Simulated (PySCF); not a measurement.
Ga2(mu-Cl)2(H)4 (Cl2Ga2H4), SMILES [Cl][GaH2].[Cl][GaH2] (of the two monomers; the molecule is their bridged dimer), neutral, multiplicity 1. Atoms are numbered in the order given.

```xyz
8

Ga     0.0000    -1.7060     0.0027
Ga     0.0000     1.7060     0.0027
Cl    -1.6896     0.0000    -0.0056
H      0.0000    -2.3218    -1.4256
H      0.0000    -2.3073     1.4372
Cl     1.6896     0.0000    -0.0056
H      0.0000     2.3218    -1.4256
H      0.0000     2.3073     1.4372
```
Charge 0, spin multiplicity 1.

The structure is a stationary point at B3LYP-D3(BJ)/def2-SVP. The isomer is the one that the SMILES or the coordinates give; other isomers of the formula were not compared.

Computed with KT2/pcSseg-1 (PySCF).

GIAO shieldings, no solvent; atoms alike by connectivity are averaged. δ = σ(ref) − σ: ³⁵Cl against HCl (σ = 945.4 ppm); ¹H against TMS (σ = 31.47 ppm), references at their B3LYP-D3(BJ)/def2-TZVP geometries, non-relativistic (without spin–orbit terms, shifts of atoms bonded to Cl or Br come out too high).

| nucleus | atoms | count | δ (ppm) |
|---|---|---|---|
| ³⁵Cl | Cl3, Cl6 | 2 | 25.9 |
| ¹H | H4, H5, H7, H8 | 4 | 5.95 |
